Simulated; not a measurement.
One start relaxed at several levels (unnamed code in def2-TZVP with def2 ECPs; no orbitals frozen; the program runs unrestricted): MoH3, multiplicity 4.

```xyz
4

Mo    -0.0174    -0.0174     0.0131
H      1.8367     0.0149     0.0407
H     -0.8978     1.5856    -0.0335
H     -0.9214    -1.5831    -0.0202
```
Charge 0, spin multiplicity 4.

CCSD(T) started from a stationary point reached with PBE0/def2-TZVP with def2 ECPs. Bonds are judged by distance (1.2 times the sum of covalent radii, 1.32 for bridging hydrogen, 1.5 where pieces are held stiffly; atoms across a flat four-ring of two O, N, S or halogen bridges, and doubly bridged s-block atoms, are not joined).

The multiplicity alone is fixed; the levels may sit in different spatial states.

```csv
level,first stationary point,lowering from it (kcal/mol),final structure,point group,Mo–H bonds (Å),lowest mode (cm⁻¹),"rough cost (core-s, shared machine)"
PBE,minimum,0.0,"same bonds, pyramidal, angles summing to 324°",C3v,1.701,398,30
r2SCAN,minimum,0.0,"same bonds, pyramidal, angles summing to 324°",C3v,1.697,427,60
B3LYP (VWN5),minimum,0.0,"same bonds, pyramidal, angles summing to 324°",C3v,1.703,415,50
PBE0,minimum,0.0,"same bonds, pyramidal, angles summing to 322°",C3v,1.695,410,50
CCSD(T),minimum,0.0,"same bonds, pyramidal, angles summing to 324°",C3v,?,?,400 (from a pre-relaxed start)
```

Task: Estimate the withheld CCSD(T) entries.

Result: 
- CCSD(T), Mo–H bonds (Å): 1.699
- CCSD(T), lowest mode (cm⁻¹): 379

No other multiplicity that converged ends lower. Spin–orbit coupling is left out, which matters for heavy atoms.
PBE, B3LYP (VWN5): At the end point <S²> = 3.78.
r2SCAN, PBE0: At the end point <S²> = 3.80.
CCSD(T): <S²> of the reference determinant is 3.87 against 3.75 for a pure state.
CCSD(T): Frozen orbitals beyond the core potentials: 0.
